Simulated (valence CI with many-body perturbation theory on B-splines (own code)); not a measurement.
**Rg⁷⁷⁺: fill in the table**

Computed by valence CI with perturbative core correlation (CI+MBPT): six valence electrons over a frozen Dirac-Fock core [Ar] 3d10, radial functions for each j: 9 s, 9 p, 8 d, 6 f, 3 g, 1 h, with the one-electron correlation potential Σ1 (screened to all orders), the two-electron term Σ2, the three-electron term Σ3, Breit, model QED; selected single and double excitations, second order for the rest, scaled by the run's own slope (own B-spline code, finite nucleus).

No measured spectrum was set against this ion. As an estimate, large intervals hold to a few tenths of a per cent, small ones and those within an open d or f shell to about a per cent. Among the levels kept, up to 740 cm⁻¹ of a level comes from second order outside the variational space, and about a tenth of that is noise between levels of different J, which matters for small intervals. The start configuration was taken from a lighter ion of the sequence.

```csv
Level,E (eV)
(4s^2 4p1/2^2 4p3/2^2) J=2,0.00
(4s^2 4p1/2^2 4p3/2^2) J=0,15.81
(4s^2 4p1/2^2 4p3/2 4d3/2) J=2,294.69
(4s^2 4p1/2^2 4p3/2 4d3/2) J=0,300.22
(4s^2 4p1/2^2 4p3/2 4d3/2) J=1,301.96
(4s^2 4p1/2^2 4p3/2 4d3/2) J=3,302.20
(4s^2 4p1/2^2 4p3/2 4d5/2) J=4,458.18
(4s^2 4p1/2^2 4p3/2 4d5/2) J=2,467.24
(4s^2 4p1/2^2 4p3/2 4d5/2) J=3,?
(4s^2 4p1/2^2 4p3/2 4d5/2) J=1,?
(4s^2 4p1/2^2 4d3/2^2) J=2,595.30
(4s^2 4p1/2^2 4d3/2^2) J=0,?
(4s^2 4p1/2^2 4d3/2 4d5/2) J=3,?
(4s^2 4p1/2^2 4d3/2 4d5/2) J=4,767.05
(4s^2 4p1/2^2 4d3/2 4d5/2) J=2,771.90
(4s^2 4p1/2^2 4d3/2 4d5/2) J=1,777.37
(4s^2 4p1/2^2 4p3/2 4f5/2) J=3,?
(4s^2 4p1/2^2 4p3/2 4f5/2) J=2,796.57
(4s^2 4p1/2^2 4p3/2 4f5/2) J=1,?
(4s^2 4p1/2^2 4p3/2 4f5/2) J=4,808.02
```

Levels are named by their leading jj configuration (3d3/2^4 stands for four electrons in 3d with j = 3/2), which in mixed levels can hold well under half, so a name can repeat and another be missing.

(1) The levels stand in rising order. What does the calculation give for the missing energies?

Results:

(1) (4s^2 4p1/2^2 4p3/2 4d5/2) J=3 484.35; (4s^2 4p1/2^2 4p3/2 4d5/2) J=1 491.60; (4s^2 4p1/2^2 4d3/2^2) J=0 612.36; (4s^2 4p1/2^2 4d3/2 4d5/2) J=3 764.30; (4s^2 4p1/2^2 4p3/2 4f5/2) J=3 791.66; (4s^2 4p1/2^2 4p3/2 4f5/2) J=1 799.80.

Cost: the calculation behind this took 12 min of wall time on one thread of Intel Xeon at 2.3 GHz. The host was shared with other jobs, which can slow a run.
